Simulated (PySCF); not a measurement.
Results of a calculation; reference values are marked as such.
## CH5AlClGeO4

The system: CH5AlClGeO4, a small molecule (built as: Ge site whose three back bonds go to Cl, OAl(OH)2, OCH3); neutral, doublet. The structure, one conformer, was relaxed in the gas phase by PBE0-D3(BJ)/def2-SVP. No frequency run checks that it is a minimum.

SMILES: C[O][Ge]([Cl])[O][Al]([OH])[OH]

```xyz
13

Ge    1.160    0.721   -1.526
Cl    3.143    1.589   -1.356
O     1.160   -0.743   -0.553
Al    0.393   -1.629    0.675
O     1.186   -2.852    1.533
O    -1.229   -1.276    1.027
O     0.104    1.942   -0.776
C    -1.281    1.779   -0.579
H     2.102   -3.102    1.407
H    -1.731   -1.726    1.709
H    -1.526    0.869   -0.005
H    -1.835    1.756   -1.535
H    -1.636    2.655   -0.014
```
Atom numbers follow the order of the file, from 1.

EPR values by unrestricted B3LYP, IGLO-III on Al C Cl O, def2-TZVP-core on Ge, pcH-1 on H (-core: s and p functions uncontracted, three tight s functions added).

(1) Predict g and the largest hyperfine couplings. Where does the spin sit?

(2) How do the isotropic couplings move with BHandHLYP?

Answers

(1) g = 1.9983, 2.0004, 2.0032. The spin sits on Ge1 (63 %, bonded to 1 Cl + 2 O) by Mulliken populations.
```tsv
atom	isotope	isotropic (MHz)	dipolar, principal values (MHz)
Ge1	73Ge	-469.7	-39.2, 19.1, 20.1
O3	17O	-76.3	-29.2, 14.5, 14.8
Cl2	35Cl	35.0	-29.8, -29.3, 59.1
O7	17O	-29.0	-57.6, 28.5, 29.1
Al4	27Al	26.2	-2.4, -2.2, 4.6
H13	1H	15.4	-2.3, -1.2, 3.5
```

(2) Ge1 -469.7 to -502.3 MHz, O3 -76.3 to -78.9 MHz, Cl2 35.0 to 36.9 MHz, O7 -29.0 to -36.8 MHz.

Hyperfine couplings lack scalar relativity, which matters from Cu on.

Of two timed runs behind this (inputs of 13 atoms), the shorter took 6 min of wall time and the longer 6.2 min, on one thread of Intel Xeon Platinum 8259CL. The hosts were shared, so the times are rough.
